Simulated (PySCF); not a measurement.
Magnetisability: SMILES [P@]1(C)(=N)C[C@H]1[SiH3], C₃H₁₀NPSi

Molfile (atoms numbered from 1):
```
C3H10NPSi
     RDKit          3D

 16 16  0  0  0  0  0  0  0  0999 V2000
   -1.5250    0.1279    1.1248 C   0  0  0  0  0  0  0  0  0  0  0  0
   -0.9415    0.2251   -0.6220 P   0  0  1  0  0  5  0  0  0  0  0  0
   -1.8446   -0.1232   -1.8461 N   0  0  0  0  0  0  0  0  0  0  0  0
    0.5415    1.2833   -0.6751 C   0  0  0  0  0  0  0  0  0  0  0  0
    0.7846   -0.2598   -0.7528 C   0  0  1  0  0  0  0  0  0  0  0  0
    1.7963   -1.0971    0.5958 Si  0  0  0  0  0  4  0  0  0  0  0  0
   -1.9389   -0.8676    1.2822 H   0  0  0  0  0  0  0  0  0  0  0  0
   -2.3177    0.8630    1.2673 H   0  0  0  0  0  0  0  0  0  0  0  0
   -0.7167    0.3137    1.8236 H   0  0  0  0  0  0  0  0  0  0  0  0
   -2.6970    0.4188   -1.9039 H   0  0  0  0  0  0  0  0  0  0  0  0
    0.9116    1.7806    0.2109 H   0  0  0  0  0  0  0  0  0  0  0  0
    0.7368    1.8361   -1.5858 H   0  0  0  0  0  0  0  0  0  0  0  0
    1.0104   -0.5971   -1.7603 H   0  0  0  0  0  0  0  0  0  0  0  0
    3.1947   -1.1047    0.1658 H   0  0  0  0  0  0  0  0  0  0  0  0
    1.6960   -0.3349    1.8462 H   0  0  0  0  0  0  0  0  0  0  0  0
    1.3020   -2.4552    0.8179 H   0  0  0  0  0  0  0  0  0  0  0  0
  2  1  1  1
  2  3  2  0
  2  4  1  0
  4  5  1  0
  5  6  1  0
  5  2  1  0
  1  7  1  0
  1  8  1  0
  1  9  1  0
  3 10  1  0
  4 11  1  0
  4 12  1  0
  5 13  1  6
  6 14  1  0
  6 15  1  0
  6 16  1  0
M  END
```

Level of theory: GIAO PBE0/pcSseg-1 magnetisability, rotational g tensor and spin-rotation constants, non-relativistic, gas phase (PySCF 2.14.0). Geometry: GFN2-xTB.

**Question.** What are the magnetisability and the molar susceptibility?

**Answer.** Isotropic -1358 × 10⁻³⁰ J/T², or -81.8 × 10⁻⁶ cm³/mol; principal values -1500, -1313, -1262 × 10⁻³⁰ J/T², anisotropy 217 × 10⁻³⁰ J/T² (root of half the summed squared differences of the principal values). The susceptibility is in cgs units.

**Question.** Split it along the inertial axes a, b, c into diamagnetic and paramagnetic parts about the centre of mass, with the quadrupole moment.

**Answer.** 
| axis | χ (10⁻⁶ cm³/mol) | diamagnetic (10⁻⁶ cm³/mol) | paramagnetic (10⁻⁶ cm³/mol) | summed x² of all electrons (Å²) | quadrupole Θ (D Å) |
| --- | --- | --- | --- | --- | --- |
| a | -82.4 | -453.8 | 371.4 | 172.0 | -0.34 |
| b | -82.8 | -906.2 | 823.4 | 65.4 | +3.08 |
| c | -80.2 | -1007.1 | 926.9 | 41.6 | -2.74 |

Anisotropies 2χaa − χbb − χcc = -1.8 and 2χbb − χaa − χcc = -3.0 × 10⁻⁶ cm³/mol. Θ is traceless in Buckingham's convention.

**Question.** And the rotational g tensor?

**Answer.** 
| axis | rotational constant (GHz) | g | nuclear part | electronic part |
| --- | --- | --- | --- | --- |
| a | 3.8118 | -0.0249 | 0.6401 | -0.6650 |
| b | 1.5150 | -0.0111 | 0.5750 | -0.5861 |
| c | 1.3581 | -0.0094 | 0.5820 | -0.5914 |

Asymmetric top; isotopes 12C, 1H, 14N, 31P, 28Si; no vibrational averaging.

The PySCF run behind this (16 atoms in its input) took 44 s on one thread of Arm Neoverse N1, with a peak memory of 0.75 GiB. The host was shared with other jobs.
